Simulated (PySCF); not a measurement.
**Isomers of C8H16: computed energies against enthalpies of formation**

**The experiment to reproduce.**

CRC Handbook of Chemistry and Physics lists, for the gas at 298.15 K: enthalpy of formation of `C[C@@H]1CCC[C@H](C)C1` (cis-1,3-dimethylcyclohexane) -184.6 kJ/mol; enthalpy of formation of `C[C@H]1CC[C@H](C)CC1` (trans-1,4-dimethylcyclohexane) -184.5 kJ/mol; enthalpy of formation of `CC1(C)CCCCC1` (1,1-dimethylcyclohexane) -180.9 kJ/mol; enthalpy of formation of `C[C@@H]1CCCC[C@H]1C` (trans-1,2-dimethylcyclohexane) -179.9 kJ/mol; enthalpy of formation of `C[C@@H]1CCC[C@@H](C)C1` -176.5 kJ/mol; enthalpy of formation of `CCC1CCCCC1` -171.5 kJ/mol; enthalpy of formation of `C1CCCCCCC1` (cyclooctane) -124.4 kJ/mol; enthalpy of formation of `C=C(C)CC(C)(C)C` (diisobutylene) -110.5 kJ/mol.

How close the calculation comes is told at the end.

Differences of these values give the isomerisation enthalpies. Geometries: PBE0-D3(BJ)/def2-SVP; runs in PySCF, gas phase, with a dispersion term only where the level names one. Total electronic energies (Eh):

| SMILES | PBE0-D3(BJ)/def2-SVP | PBE0/pcSseg-1 |
| --- | --- | --- |
| C[C@@H]1CCC[C@H](C)C1 | -313.92170 | -314.07877 |
| C[C@H]1CC[C@H](C)CC1 | -313.92181 | -314.07884 |
| CC1(C)CCCCC1 | -313.91948 | -314.07628 |
| C[C@@H]1CCCC[C@H]1C | -313.92012 | -314.07683 |
| C[C@@H]1CCC[C@@H](C)C1 | -313.91893 | -314.07570 |
| CCC1CCCCC1 | -313.91835 | -314.07529 |
| C1CCCCCCC1 | -313.90255 | -314.05827 |
| C=C(C)CC(C)(C)C | -313.87978 | -314.04087 |

Zero-point and thermal terms are left out, so the computed numbers are electronic energies.

**Comparison with experiment**

Relative to `C[C@@H]1CCC[C@H](C)C1`, the lowest by measurement, in kJ/mol (measured: enthalpies at 298.15 K; computed: electronic energies):

| SMILES | measured | PBE0-D3(BJ)/def2-SVP | PBE0/pcSseg-1 |
| --- | --- | --- | --- |
| C[C@@H]1CCC[C@H](C)C1 | 0.0 | 0.0 | 0.0 |
| C[C@H]1CC[C@H](C)CC1 | 0.1 | -0.3 | -0.2 |
| CC1(C)CCCCC1 | 3.7 | 5.8 | 6.5 |
| C[C@@H]1CCCC[C@H]1C | 4.7 | 4.2 | 5.1 |
| C[C@@H]1CCC[C@@H](C)C1 | 8.1 | 7.3 | 8.1 |
| CCC1CCCCC1 | 13.1 | 8.8 | 9.1 |
| C1CCCCCCC1 | 60.2 | 50.3 | 53.8 |
| C=C(C)CC(C)(C)C | 74.1 | 110.1 | 99.5 |

Measured values: -184.6 kJ/mol (298.15 K; CRC Handbook of Chemistry and Physics) for the first row; the others come from the same table. Mean unsigned miss over the other isomers: PBE0/pcSseg-1 5.6, PBE0-D3(BJ)/def2-SVP 7.7 kJ/mol. The two lowest measured values lie only 0.1 kJ/mol apart, so their order may not be settled by the table. One conformer stands for `C[C@@H]1CCC[C@H](C)C1`, `C[C@H]1CC[C@H](C)CC1`, `C[C@@H]1CCCC[C@H]1C`, `C[C@@H]1CCC[C@@H](C)C1`, `CCC1CCCCC1`, `C1CCCCCCC1` and `C=C(C)CC(C)(C)C`, not necessarily the lowest, while the measurement averages over conformers. Where a level misses, the cause wasn't examined.

Conformer computed: `[CH2:1]=[C:2]([CH3:3])[CH2:4][C:5]([CH3:6])([CH3:7])[CH3:8]`: C1–C2–C4–C5 -87°, C2–C4–C5–C6 66°.

Wall times with 24 atoms in the input: PBE0/pcSseg-1 NMR shielding (8 runs), 32 to 60 s each; PBE0-D3(BJ)/def2-SVP geometry optimisation (8 runs), 63 to 93 s each. They ran on one thread (processor not recorded). The times give a sense of scale, and aren't a controlled comparison.
